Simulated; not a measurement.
Values are calculated unless marked as measured or tabulated.
Am62+, configuration [Ar] 3d10 4s2 4p3.

Code: a radial shooting solver on a logarithmic mesh with Libxc functionals. Model: scalar-relativistic Kohn-Sham, LDA (Slater exchange, VWN5 correlation), spin-polarised, spherical densities, finite nucleus; open shells are filled with parallel spins first (spin-orbit coupling, left out, can overturn this in heavy ions); Fermi nuclear charge, rms radius 5.9048 fm.

Energy parts (eV):
total: -736916.79
kinetic: 892822.36
electron-nucleus: -1740182.99
Hartree: 119515.55
exchange-correlation: -9071.71

Orbitals (lengths in bohr, moments of r in powers of bohr; r(90%) holds 90 % of the orbital's charge):
orbital  occ.  eigenvalue (eV)      <r>  r(90%)      <r^2>
1s up       1        -129119.2  0.01302  0.0242  0.0002392
1s down     1        -129114.1  0.01302  0.0242  0.0002392
2s up       1        -27489.51  0.05455  0.0853   0.003546
2s down     1        -27486.35  0.05454  0.0853   0.003546
2p up       3        -23275.03  0.05121  0.0838   0.003217
2p down     3        -23270.87  0.05122  0.0838   0.003217
3s up       1        -9639.291   0.1388   0.204    0.02206
3s down     1        -9634.740   0.1388   0.203    0.02205
3p up       3        -8464.043   0.1428   0.213    0.02363
3p down     3        -8458.950   0.1427   0.213    0.02361
3d up       5        -7532.290   0.1293   0.199    0.01943
3d down     5        -7527.689   0.1293   0.199    0.01941
4s up       1        -4708.912   0.2747   0.388    0.08497
4s down     1        -4690.119   0.2746   0.388    0.08490
4p up       3        -4268.325   0.2875   0.410    0.09366
4p down     0        -4249.300   0.2875   0.410    0.09367

The highest occupied level is 4p up at -4268.3 eV. Spin moment in Bohr magnetons: 3. For comparison, the ionisation energy in NIST's Atomic Spectra Database is 4191 eV (theoretical). In exact Kohn-Sham theory the highest level is minus the ionisation energy; the functional's error, spin-orbit coupling or QED terms that a run lacks, the filling of open shells and the uncertainty of a tabulated value can all part the two.

Run time: the run behind this needed 0.15 s on one thread (processor not recorded).
